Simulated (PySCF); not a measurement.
A mixed set of molecules. Level of theory: PySCF, TDDFT CAM-B3LYP/def2-SVPD, vertical, gas phase, core orbitals frozen in the response. Geometries: PBE0-D3(BJ)/def2-SVP; one conformer of each isolated species. Triplets are in the Tamm–Dancoff approximation. Atoms past krypton carry core potentials; spin–orbit coupling is left out.

Question: Rank by computed lowest singlet excitation energy, highest first.
A. `N#[C][Au]<-[P](F)(F)F`
B. `CC#CCS`
C. `[SiH3]O[SiH2]CC`
D. `c1(ccccc1S)Br`
E. `C1C[C@H]2CC[C@@H]1C2`
F. `COB(OC)CC`

Answer: E (8.01 eV), F (7.62 eV), C (7.23 eV), A (5.74 eV), B (5.41 eV), D (4.90 eV).

| SMILES | S1 (eV) | first f ≥ 0.01 (nm) | gap (eV) | α (au) | T1 (eV) | S1 mainly |
| --- | --- | --- | --- | --- | --- | --- |
| C1C[C@H]2CC[C@@H]1C2 | 8.01 | 141 | 10.87 | 75.9 | 7.82 | H→L (94%) |
| CCB(OC)OC | 7.62 | 148 | 10.51 | 71.7 | 7.48 | H→L (89%) |
| CC[SiH2]O[SiH3] | 7.23 | 158 | 10.44 | 80.8 | 6.93 | H→L (79%) |
| N#[C][Au]<-[P](F)(F)F | 5.74 | 216 | 8.94 | 69.1 | 5.18 | H-2→L/L+1 (≥78%) |
| CC#CCS | 5.41 | 207 | 9.17 | 71.4 | 4.90 | H→L (54%) |
| Sc1ccccc1Br | 4.90 | 253 | 8.02 | 111.3 | – | H→L (77%) |

H and L stand for HOMO and LUMO; a dash means that no computed state gives the value. A slash joins orbitals within 0.01 eV of each other, whose weights are summed (≥ marks a lower bound).

Timing: 6 timed runs behind this (TDDFT CAM-B3LYP/def2-SVPD; inputs of 7 to 19 atoms) took 90 s to 9.1 min of wall time each (median 2.4 min), on one thread of Arm Neoverse V1 (where recorded). Some hosts were shared with other jobs.
